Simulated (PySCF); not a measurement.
Species: InH2(nPr), C3H9In.
Cartesian coordinates in Å at the PBE0-D3(BJ)/def2-SVP level; atoms count from 1:
```xyz
13
C3H9In angstrom
In     1.2352    2.0786    0.7739
H      2.9761    2.1029    0.8009
H      0.3746    3.5911    0.7048
C      0.1455    0.1897    0.7648
C     -0.1927   -0.2953   -0.6458
C     -0.9628   -1.6097   -0.6573
H     -0.7802    0.3226    1.3499
H      0.7515   -0.5666    1.2911
H      0.7319   -0.4191   -1.2385
H     -0.7848    0.4698   -1.1798
H     -1.9170   -1.5130   -0.1148
H     -1.1915   -1.9411   -1.6826
H     -0.3856   -2.4100   -0.1667
```

Computed with PBE0-D3(BJ)/def2-SVP geometry optimisation, gas phase, def2 core potentials past Kr (PySCF 2.14.0).

**Question.** Which atoms are bound to In1, and at what distances?

**Answer.** 3 atoms: H2 1.741 Å, H3 1.742 Å, C4 2.181 Å. The nearest atom not counted as bound is H7, at 2.73 Å (others tie with it).

**Question.** List the angles at In1.

**Answer.** 
| angle | degrees | distance of the outer atoms (Å) |
| --- | --- | --- |
| H2–In1–C4 | 120.8 | 3.42 |
| H3–In1–C4 | 120.3 | 3.41 |
| H2–In1–H3 | 118.9 | 3.00 |

**Question.** What is the shape at In1?

**Answer.** Planar: angles 120.8°, 120.3° and 118.9°, sum 360.0°, 0.02 Å off the plane of its three neighbours.

**Question.** What are the other bond lengths?

**Answer.** C4–C5 1.530 Å; C4–H7, C4–H8 1.103 Å; C5–C6 1.523 Å; C5–H9, C5–H10 1.105 Å; C6–H11, C6–H12, C6–H13 1.102 Å.

**Question.** Give some angles away from the centre.

**Answer.** In1–C4–C5 112.9°, C4–C5–C6 113.1°.

Point group: near Cs, missed by 0.15 Å at most; the miss may be what the optimiser left on a soft mode. Charge 0, singlet. Stationary, but not proved a minimum.

Time: 18 s wall. Hardware: an x86-64 server with one thread, shared host. These figures are those of the optimisation.

One conformer stands for the species.
